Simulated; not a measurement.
The numbers below are computed, except where a source is named.
How relativity changes the ionisation of the mendelevium ion Md+ ([Rn] 5f13 7s1) to Md2+ ([Rn] 5f13). Spin-unpolarised spherical Kohn-Sham, LDA (Slater exchange, Perdew-Wang correlation), point nucleus unless stated (finite: rms radius 5.8921 fm), a radial shooting solver on a logarithmic mesh with Libxc functionals. A level marked "c x" has the speed of light scaled by that factor and shares open shells by 2j + 1; other Dirac levels either fill j = l - 1/2 first or share by 2j + 1.

level                               E(Md+) (hartree)  E(Md2+) (hartree)  IE (eV)   HOMO  <r> HOMO (bohr)
non-rel.                                 -32024.5249        -32024.1355   10.596     7s            4.088
scalar-rel.                              -35636.5505        -35636.0711   13.046     7s            3.406
scalar-rel., finite nucleus              -35591.1603        -35590.6822   13.011     7s            3.413
Dirac, 2j+1 shares                       -35840.2918        -35839.8114   13.071  7s1/2            3.408
Dirac, low j first                       -35840.3256        -35839.8454   13.067  7s1/2            3.409
Dirac, 2j+1 shares, finite nucleus       -35793.6075        -35793.1285   13.036  7s1/2            3.416
Dirac, c x 2                             -32761.0376        -32760.6337   10.992  7s1/2            3.953
Dirac, c x 3                             -32339.9354        -32339.5399   10.761  7s1/2            4.030
Dirac, c x 100                           -32024.8009        -32024.4115   10.596  7s1/2            4.088

NIST Atomic Spectra Database: 12.4 eV (semi-empirical). The relativistic part of the total energy of Md+ is -3769 hartree (Dirac, 2j+1 shares, finite nucleus), 12 % of the non-relativistic value. Spin polarisation and multiplet splitting of open shells are left out at every level.

Beside tabulated values, note that relativity, absent from the non-relativistic runs, is large for the heavy elements, and spin-unpolarised runs miss the spin-polarisation part of the exchange energy of open shells, and scalar-relativistic runs lack spin-orbit coupling.

Time and hardware: 18 timed runs behind this took 0.14 to 0.23 s of wall time each (median 0.21 s), on one thread (processor not recorded).
